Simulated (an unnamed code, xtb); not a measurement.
## Ranking isomers of C2H3FO3S

4 gas-phase structures of C2H3FO3S, from a drawn sample of its isomers (lower ones may exist). Each was relaxed with GFN2-xTB:

A. `O=[S@@]1OC[C@H](F)O1`, a singlet
B. `C=C(F)S(=O)(=O)O`, a singlet
C. `O=S(=O)(O)/C=C\F`, a singlet
D. `O=S1(=O)OC[C@@H]1F`, a singlet

Q: Estimate their order in r2SCAN-D4/def2-SVP energy at these geometries, lowest first.

A: Calculated order at r2SCAN-D4/def2-SVP: A (0.0), C (114.1), B (114.2), D (125.8) kJ/mol. Less than 1 kcal/mol parts C and B, so the order within that pair means little.

Energies above the lowest of each column, in kJ/mol; the last columns are at B3LYP/def2-SVP geometries and were run for some of them only (a dash: not run or not comparable):

| structure | GFN2-xTB | HF/STO-3G | r2SCAN-D4/def2-SVP | B3LYP/def2-SVP | CCSD(T)/def2-SVP + ΔMP2/def2-TZVPP |
| --- | --- | --- | --- | --- | --- |
| A | 0.0 | 0.0 | 0.0 | 0.0 | 0.0 |
| C | 188.3 | 791.3 | 114.1 | 125.3 | 48.6 |
| B | 195.0 | 792.1 | 114.2 | 127.0 | 50.7 |
| D | 147.3 | 630.2 | 125.8 | – | – |

Every level run on A puts it lowest or level with the lowest. Flexible structures stand in one conformer each, not always the lowest. Frequencies (GFN2-xTB) were run for A, B, C alone. The ΔMP2 step shifts differences by up to 72.5 kJ/mol, which makes them less sure. ΔMP2 is the change of the MP2 energy from the smaller to the larger basis.

Over these structures GFN2-xTB departs from r2SCAN-D4/def2-SVP by 33.4 kJ/mol on average once a common shift is removed. The r2SCAN-D4/def2-SVP energy: about 2.6 s on a shared host (unnamed code).

Hardware used for the timed runs behind this: 2 threads of Arm Neoverse V1. The machines were shared, and the unnamed code was a development build.
